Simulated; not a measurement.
The same ligand exchange along the group B, Al, Ga, In.

Gas-phase electronic energies from the program, PBE0-D4/def2-TZVP geometries. CCSD(T)/CBS is the MP2 limit (def2-TZVPP, def2-QZVPP) plus CCSD(T) − MP2 in def2-TZVPP, frozen cores. This one scheme is used for every species. DFT in def2-TZVPP. def2 core potentials past Kr. For Br, Ga, In outer-core shells are correlated without core-valence functions, which leaves a few kJ/mol of doubt a bond. Scalar relativity is left out up to krypton. One conformer a species, not always the lowest.

```csv
reaction,ωB97X-V (kJ/mol),MP2/CBS(def2) (kJ/mol),CCSD(T)/CBS(def2) (kJ/mol)
`C=CB(F)F` + HBr → `FB(F)Br` + ethylene,-38,-44,-39
`C=[CH][Al]([F])[F]` + HBr → `[F][Al]([F])[Br]` + ethylene,-136,-144,-140
`C=[CH][Ga]([F])[F]` + HBr → `[F][Ga]([F])[Br]` + ethylene,-104,-102,-100
`C=[CH][In]([F])[F]` + HBr → `[F][In]([F])[Br]` + ethylene,-120,-118,-119
```

Largest T1 diagnostic: 0.016, for `C=[CH][In]([F])[F]`.

Wall times of runs on species here: PBE0-D4/def2-TZVP vibrational analysis (10 runs), 3.5 s to 2.3 min each. They ran on 2 to 4 threads of various AMD EPYC, Arm Neoverse and Intel Xeon processors (where recorded). Some shared hosts; development build.
